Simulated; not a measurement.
`S[SiH2][SeH]` + `[CH3][GaH][CH3]` → `[CH3][GaH][SiH2]S` + `C[SeH]`  (redistribution)

Calculated with an electronic-structure code (gas phase, PBE0-D4/def2-TZVP geometries, no zero-point term in ΔE). CCSD(T)/CBS adds triple-zeta CCSD(T) − MP2 to the extrapolated MP2 energy (def2 sets, frozen cores). Functionals use def2-TZVPP. For Ga, Se outer-core shells are correlated without core-valence functions, which leaves a few kJ/mol of doubt a bond. Scalar relativity is left out up to krypton. Each species was taken in one conformer, which may not be the lowest. Close contacts that the SMILES don't draw, and that count in the energies: S···Ga 2.84 Å in `[CH3][GaH][SiH2]S`.

```json
{"level": "ωB97X-V", "ΔE (eV)": "0.92"}
{"level": "B2PLYP", "ΔE (eV)": "0.92"}
{"level": "MP2/def2-TZVPP", "ΔE (eV)": "0.96"}
{"level": "SCS-MP2/def2-QZVPP", "ΔE (eV)": "0.99"}
```

What does CCSD(T)/CBS give? (Best estimate.)

Computed: +0.94 eV. The listed levels differ from it by -0.02, -0.02, 0.02, 0.05 eV.

Largest T1 diagnostic among the species: 0.013.

In def2-TZVPP, CCSD(T) changes the Hartree–Fock value by −0.23 eV (the triples alone add −0.04 eV) and MP2 changes it by −0.14 eV. The D4 term adds −0.04 eV with B3LYP and −0.02 eV with PBE0; it sums over pairs of atoms, weighted by their polarisabilities, and B3LYP, whose exchange is more repulsive, gets the larger term.

B3LYP here is the variant with VWN-RPA as its local correlation; programs differ in this.

CCSD(T)/CBS has its own doubt, a few kJ/mol and more with outer-core shells, so smaller differences from it don't rank the levels.

Wall times of runs on species here (6 to 11 atoms): PBE0-D4/def2-TZVPP single point (4 runs), 1.5 to 3.7 s each on 2 to 4 threads; MP2/def2-QZVPP single point (4 runs), 9.5 to 21 s each on 2 to 4 threads; PBE0-D4/def2-TZVP relaxation (4 runs), 9.5 to 48 s each on 2 to 4 threads; PBE0-D4/def2-TZVP vibrational analysis (3 runs), 43 s to 1.9 min each on 2 threads. They ran on Arm Neoverse V1 or Arm Neoverse V2 (where recorded). Some hosts were shared with other jobs. The program was a development build.
